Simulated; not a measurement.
Total energies of AlH2(NCO) (CH₂AlNO) from the program at CCSD(T)/def2-TZVPP, gas phase (1 Eh = 27.2114 eV = 2625.5 kJ/mol). The reference geometry is relaxed at r2SCAN-D4/def2-TZVP.

| state | geometry | energy (Eh) |
| --- | --- | --- |
| charge 0 singlet | reference | -411.07766 |
| charge 1 doublet | reference | -410.67807 |
| free Al atom (doublet) | – | -241.92630 |
| free H atom (doublet) | – | -0.49981 |
| free N atom (quartet) | – | -54.51594 |
| free C atom (triplet) | – | -37.78103 |
| free O atom (triplet) | – | -74.97674 |

Correlated methods freeze 8 core orbitals. In CCSD on the charge 1 doublet the largest single amplitude is 0.25, so its Hartree–Fock determinant may place the open shell otherwise than the density functionals do.

Problem. Work out the vertical ionisation energy to the doublet.

Solution. E(charge 1 doublet) − E(charge 0 singlet) = -410.67807 − (-411.07766) = 0.39959 Eh = 10.87 eV.

Problem. What is the binding energy per atom against free atoms?

Solution. Atoms: 1 × (-241.92630) + 2 × (-0.49981) + 1 × (-54.51594) + 1 × (-37.78103) + 1 × (-74.97674) = -410.19963 Eh. Binding: -410.19963 − (-411.07766) = 0.87803 Eh = 23.89 eV, or 3.98 eV for each of 6 atoms (no zero-point energy, no counterpoise term).

At CCSD(T)/def2-TZVPP T1 of the charge 1 doublet is large (up to 0.052), so the single-reference result is doubtful. At CCSD(T)/def2-TZVPP the charge 1 doublet is spin-contaminated (final ⟨S²⟩ up to 0.92, 0.75 for a pure state).

Of two timed runs behind this (CCSD(T)/def2-TZVPP single point; inputs of 6 atoms), the shorter took 8 s of wall time and the longer 10 s, on one NVIDIA H100 GPU, with 2 threads of AMD EPYC 7R13. Launch command: `dft run in.yaml --threads 2 --pin off --events-out ev --progress --plain --max-ram 32768MiB --backend cuda --devices 0, --max-vram 18GiB`. The hosts and some GPUs were shared with other jobs. The program was a development build.
